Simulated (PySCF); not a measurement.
## Heavy-atom effects in `[TeH][C@@H](C=C)C`, C4H8Te

Mapped SMILES: `[CH2:1]=[CH:2][C@@H:3]([CH3:4])[TeH:5]`. Hydrogens are named by the atom that carries them. Ha(C1) is cis to C3; Hb(C1) is trans to C3.

Method: GIAO shieldings at PBE0/pcJ-1 (dyall-v2z on Te), no solvent, finite nuclei, structure from PBE0-D3(BJ)/def2-SVP; PySCF 2.14 with density-fitted X2C routines.

Equivalent atoms are averaged.

Isotropic shieldings, non-relativistic:
```json
{"atoms": "Te5", "σ (ppm)": "2646"}
{"atoms": "C1", "σ (ppm)": "67.0"}
{"atoms": "C2", "σ (ppm)": "27.4"}
{"atoms": "C3", "σ (ppm)": "143.8"}
{"atoms": "C4", "σ (ppm)": "153.5"}
{"atoms": "Ha(C1)", "σ (ppm)": "26.09"}
{"atoms": "Hb(C1)", "σ (ppm)": "26.29"}
{"atoms": "H(C2)", "σ (ppm)": "25.30"}
{"atoms": "H(C3)", "σ (ppm)": "28.58"}
{"atoms": "H(C4)", "σ (ppm)": "29.78"}
{"atoms": "H(Te5)", "σ (ppm)": "28.50"}
```

Problem. Give the shieldings of the two-component calculation and the changes.

Solution. 
```csv
atoms,place against the nearest atom past Zn,scalar change,spin change,"σ, full (ppm)"
Te5,itself,-168,+1150,3627
C1,3 bonds away,+0.1,+1.0,68.1
C2,2 bonds away,-0.3,-0.3,26.9
C3,bonded,-3.9,+22.2,162.1
C4,2 bonds away,-0.1,-1.6,151.8
Ha(C1),4 bonds away,0.00,+0.17,26.27
Hb(C1),4 bonds away,0.00,+0.24,26.53
H(C2),3 bonds away,-0.02,-0.23,25.05
H(C3),2 bonds away,-0.05,-0.48,28.05
H(C4),3 bonds away,-0.02,-0.38,29.38
H(Te5),bonded,-0.08,+7.75,36.17
```

Scalar change: spin-free X2C less non-relativistic. Spin change: spin–orbit X2C less spin-free X2C; at a heavy nucleus it also holds the spin-dependent field terms, which shield all compounds of the element alike (a few ppm at F already). Among H and C the largest spin change is at C3 (bonded): shielded by 22.2 ppm, so its chemical shift falls against a spin-free estimate.

Problem. How much does spin–orbit coupling lower the total energy, and what happens to the HOMO–LUMO gap?

Solution. With screened-nuclear spin–orbit coupling the energy falls by 29.6 eV, nearly all of it in the cores of the heavy atoms; the gap stays at 5.06 eV.

Time and hardware: 3 timed runs behind this (PBE0/pcJ-1 Te:dyall-v2z NMR shielding; inputs of 13 atoms) took 96 s to 6.3 min of wall time each, on one thread of Arm Neoverse V1. The hosts were shared, so the times are rough.
